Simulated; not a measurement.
Values are calculated unless marked as measured or tabulated.
All-electron atom: the francium ion Fr57+ in [Ar] 3d10 4s2 (the NIST ground configuration).

Code: a radial shooting solver on a logarithmic mesh with Libxc functionals. Model: scalar-relativistic Kohn-Sham, PBE, spin-polarised, spherical densities, point nucleus.

Energy parts (hartree):
part                       energy
total                 -21618.7688
kinetic                25275.5785
electron-nucleus      -50176.7064
Hartree                 3580.5531
exchange-correlation    -298.1941

Orbitals (lengths in bohr, moments of r in powers of bohr; r(90%) holds 90 % of the orbital's charge):
| orbital | occ. | eigenvalue (hartree) | r(90%) | <r^4> | <r> |
|---|---|---|---|---|---|
| 1s | 2 | -3850.963 | 0.0272 | 2.614e-07 | 0.01478 |
| 2s | 2 | -803.3820 | 0.0967 | 0.00003642 | 0.06205 |
| 2p | 6 | -697.8729 | 0.0931 | 0.00003148 | 0.05703 |
| 3s | 2 | -283.4370 | 0.230 | 0.001196 | 0.1575 |
| 3p | 6 | -253.3982 | 0.238 | 0.001335 | 0.1595 |
| 3d | 10 | -226.4792 | 0.221 | 0.0009810 | 0.1439 |
| 4s | 2 | -140.2416 | 0.438 | 0.01613 | 0.3099 |

The highest occupied level is 4s at -3816.2 eV. The density falls to 0.001 e/bohr^3 at r = 0.75 bohr.

Run time: the run behind this took 0.16 s (wall time) on one thread (processor not recorded).
